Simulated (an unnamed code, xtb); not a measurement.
One start relaxed at several levels (xtb for GFN2-xTB, else the unnamed code in def2-TZVP; the unnamed code runs restricted): C4H8Si, drawn as C[C@H]1CC1=[SiH2].

```xyz
13

C     -0.1055     0.7363    -0.3500
C     -0.2844     0.6911     1.1724
C     -0.6779    -0.4579     0.4148
C      0.2701    -1.6552     0.4506
Si     0.3580     1.5022    -1.7607
H      0.6912     0.6590     1.7028
H     -1.1046     1.3590     1.5091
H     -1.7646    -0.6158     0.2492
H      0.1200    -2.2654    -0.4643
H      1.3383    -1.3487     0.4997
H      0.0355    -2.2804     1.3371
H      0.9130     2.8626    -1.7093
H      0.2110     0.8133    -3.0513
```
Charge 0, spin multiplicity 1.

Bonds are judged by distance (1.2 times the sum of covalent radii, 1.32 for bridging hydrogen, 1.5 where pieces are held stiffly; atoms across a flat four-ring of two O, N, S or halogen bridges, and doubly bridged s-block atoms, are not joined).

```
level     first stationary point  lowering from it (kcal/mol)  final structure  point group   C–C bonds (Å)  C–Si bonds (Å)   C–H bonds (Å)  lowest mode (cm⁻¹)  rough cost (core-s, shared machine)
--------  ----------------------  ---------------------------  ---------------  -----------  --------------  --------------  --------------  ------------------  -----------------------------------
GFN2-xTB                 minimum                          0.0       same bonds           C1  1.481 to 1.511           1.737  1.084 to 1.090                  71                                    -
PBE                      minimum                          0.0       same bonds           C1  1.484 to 1.516           1.701  1.094 to 1.101                 120                                  500
PBE0                     minimum                          0.0       same bonds           C1      (withheld)      (withheld)      (withheld)          (withheld)                                  800
```

Estimate the withheld PBE0 entries.


- PBE0, C–C bonds (Å): 1.475 to 1.506
- PBE0, C–Si bonds (Å): 1.686
- PBE0, C–H bonds (Å): 1.086 to 1.094
- PBE0, lowest mode (cm⁻¹): 128

GFN2-xTB: Another start of this set ends 20.4 kcal/mol lower at this level (CC1=C[SiH2]C1; Cs).
PBE: Another start of this set ends 36.2 kcal/mol lower at this level (CC1=C[SiH2]C1; Cs).
PBE0: Another start of this set ends 39.0 kcal/mol lower at this level (CC1=C[SiH2]C1; Cs).
